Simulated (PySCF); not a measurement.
# What settings do to a single point of Tl(CH3)3

The sound run of Tl(CH3)3 (singlet) uses PySCF 2.14.0, RKS r2SCAN, Tl def2-SVP with ECP60, C def2-SVP, H def2-SVP; non-relativistic Hamiltonian with scalar-relativistic core potentials where named; density fitting; no spin-orbit coupling, grid (50, 194), threshold 1e-8 Eh and 55 cycles, at the relaxed geometry:

```xyz
13

Tl    0.0000    0.0000   -0.6228
C     2.2472    0.0000   -0.6382
H     2.5851    0.0000   -1.6865
H     2.6320    0.9012   -0.1399
H     2.6320   -0.9011   -0.1399
C    -1.1236    1.9461   -0.6382
H    -1.2926    2.2387   -1.6865
H    -2.0964    1.8288   -0.1399
H    -0.5356    2.7299   -0.1399
C    -1.1236   -1.9461   -0.6382
H    -1.2925   -2.2388   -1.6865
H    -0.5355   -2.7299   -0.1399
H    -2.0964   -1.8288   -0.1399
```

There Tl1 has a Mulliken charge of 0.46 e and the dipole about the centre of mass is 0.07 D. Each run below changes one thing and starts from free metal ions and neutral atoms unless it says otherwise; with 55 cycles, smearing, a level shift and second-order steps follow where DIIS fails, and their cycles count. Energy shifts count from the sound run.

```
                             change        outcome  cycles  energy shift (eV)  largest force component (eV/Å)  charge on Tl1 (e)  dipole about the centre of mass (D)
spin (2S) set to 8, limit 74 cycles  not converged      74                  –                               –                  –                                    –
                    threshold 1e-06      converged       7             0.0000                            0.01               0.46                                 0.07
```

Question: One further run converged with energy shift (eV) 0.0697, largest force component (eV/Å) 0.13, charge on Tl1 (e) 0.46, dipole about the centre of mass (D) 0.07. Which change was it?
A. start from a density of up to 30 smeared cycles (not counted)
B. grid (40, 110)
C. H12 put 0.5 Å from Tl1, limit 96 cycles

Answer: B.

Question: And the other changes listed?

Answer: 
```csv
change,outcome,cycles,energy shift (eV),largest force component (eV/Å),charge on Tl1 (e),dipole about the centre of mass (D)
"H12 put 0.5 Å from Tl1, limit 96 cycles",converged,10,156.54,841.34,-0.14,3.15
start from a density of up to 30 smeared cycles (not counted),converged,7,0.0000,0.01,0.46,0.07
```

Unsound on purpose, so not properties of the compound: H12 put 0.5 Å from Tl1, limit 96 cycles.

Forces carry noise of the integration grid, about 0.01 to 0.03 eV/Å.

No frequency check is given that shows the relaxed geometry to be a minimum.

Time and hardware: 7 timed runs behind this (inputs of 13 atoms; 1 unconverged or failed) lasted 5.9 to 76 s of wall time each (median 8.5 s), on 2 threads of Arm Neoverse V1. The hosts were shared, so the times are rough.
